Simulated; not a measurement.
All-electron atom: the uranium ion U24+ in [Xe] 4f14.

Method: non-relativistic Kohn-Sham, LB94 model potential, spin-polarised, spherical densities, point nucleus; relativity is left out, which matters for an element this heavy; computed with a radial shooting solver on a logarithmic mesh with Libxc functionals.

Energy parts (eV):
part                   energy
kinetic             693528.27
electron-nucleus  -1604019.38
Hartree             229139.54
(The LB94 potential has no energy functional, so no total or exchange-correlation energy is given.)

Orbitals (lengths in bohr, moments of r in powers of bohr; <r^-3> diverges for s and p1/2; r(90%) holds 90 % of the orbital's charge):
orbital  occ.  eigenvalue (eV)  r(90%)  <r^-3>
1s          2        -101284.7  0.0292       -
2s          2        -18072.77   0.105       -
2p          6        -17513.67  0.0933   28260
3s          2        -4994.728   0.248       -
3p          6        -4719.293   0.241    6406
3d         10        -4203.875   0.216    1168
4s          2        -1682.157   0.517       -
4p          6        -1554.441   0.521    1659
4d         10        -1316.381   0.526   279.5
4f         14        -987.1488   0.524   72.98
5s          2        -765.6585   0.979       -
5p          6        -712.1302    1.01   494.9

The highest occupied level is 5p at -712.13 eV. The electron density at the nucleus is 5.623e+05 e/bohr^3. For comparison, the ionisation energy in NIST's Atomic Spectra Database is 730 eV (theoretical). In exact Kohn-Sham theory the highest level is minus the ionisation energy; the functional's error, spin-orbit coupling or QED terms that a run lacks, the filling of open shells and the uncertainty of a tabulated value can all part the two. The density falls to 0.001 e/bohr^3 at r = 1.62 bohr. Summed over all electrons, <r^2> = 9.639 bohr^2, which gives a Langevin (diamagnetic) susceptibility term of -7.63 x 10^-6 cm^3/mol.

Run time: the calculation behind this needed 0.21 s (wall time) on one thread (processor not recorded).
